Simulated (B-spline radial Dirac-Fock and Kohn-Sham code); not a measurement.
Calculated with a radial finite-basis atomic code, using ΔSCF Dirac-Fock with Breit, self-energy and vacuum polarisation, finite nucleus, configuration average. Free neutral atoms.

Q: Order these X-ray lines by photon energy, lowest first.
A. Cm Lη
B. Sr Kβ2''
C. Cf Lη
D. Pa Lβ5
E. Es Lγ2
F. Ac Lβ7

A: F (15591.5 eV), B (16084.5 eV), D (16637.3 eV), A (17306.6 eV), C (18339.4 eV), E (25098.7 eV).
